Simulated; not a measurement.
Reactions of CH$_{7}$B$_{2}$ClSi (`BC([SiH3])BCl`).

Computed with an electronic-structure code on PBE0-D4/def2-TZVP structures; ΔE is electronic, products minus reactants. CCSD(T)/CBS adds triple-zeta CCSD(T) − MP2 to the extrapolated MP2 energy (def2 sets, frozen cores). This one scheme is used for every species. Functionals use def2-TZVPP. For Br, Ge outer-core shells are correlated without core-valence functions, which leaves a few kJ/mol of doubt a bond. Scalar relativity is left out up to krypton. One conformer a species, not always the lowest.

```tsv
reaction	CCSD(T)/CBS(def2) (kJ/mol)
`BC([SiH3])BCl` + `[OH][Ge][OH]` → `[OH][Ge][O][SiH3]` + `BCBCl`	-78
`BC([SiH3])BCl` + `OC(F)(F)F` → `FC(F)(F)OBCl` + `BC[SiH3]`	-78
`BC([SiH3])BCl` + `C1C[SiH2]1` → `ClBC1C[SiH2]1` + `BC[SiH3]`	-23
`BC([SiH3])BCl` + `C[B](F)[GeH3]` → `CB(F)BCl` + `B[CH]([SiH3])[GeH3]`	47
`BC([SiH3])BCl` + `CCCO` → `CCCO[SiH3]` + `BCBCl`	?
`BC([SiH3])BCl` + `CB(C)F` → `BB(C)F` + `CC([SiH3])BCl`	127
`BC([SiH3])BCl` + `C[CH2][Zn][CH3]` → `B[CH2][Zn][CH3]` + `CC([SiH3])BCl`	?
`BC([SiH3])BCl` + `[SiH3]Cl` → `BC([SiH3])[SiH2]Cl` + `BCl`	16
`BC([SiH3])BCl` + `N[SiH](N)Cl` → `N[SiH](Cl)N[SiH3]` + `BCBCl`	?
`BC([SiH3])BCl` + `FC([SiH3])(Cl)Br` → `BC([SiH3])B[SiH3]` + `FC(Cl)(Cl)Br`	189
```

Task: Fill in the missing values. (Best estimate.)

Result: the program gave: `BC([SiH3])BCl` + `CCCO` → `CCCO[SiH3]` + `BCBCl`: -59.0 kJ/mol; `BC([SiH3])BCl` + `C[CH2][Zn][CH3]` → `B[CH2][Zn][CH3]` + `CC([SiH3])BCl`: -28.4 kJ/mol; `BC([SiH3])BCl` + `N[SiH](N)Cl` → `N[SiH](Cl)N[SiH3]` + `BCBCl`: -24.5 kJ/mol.

Largest T1 diagnostic: 0.015, for `[OH][Ge][OH]`.

Wall-clock times of runs on species here (4 to 15 atoms): PBE0-D4/def2-TZVPP single point (27 runs), 0.55 to 11 s each on 2 to 4 threads; CCSD(T)/def2-TZVPP single point (25 runs), 1.1 s to 15 min each on 2 to 4 threads, plus one NVIDIA H100 GPU for one of the runs. They ran on various AMD EPYC, Arm Neoverse and Intel Xeon processors (where recorded). Some hosts and some GPUs were shared with other jobs. The program was a development build.
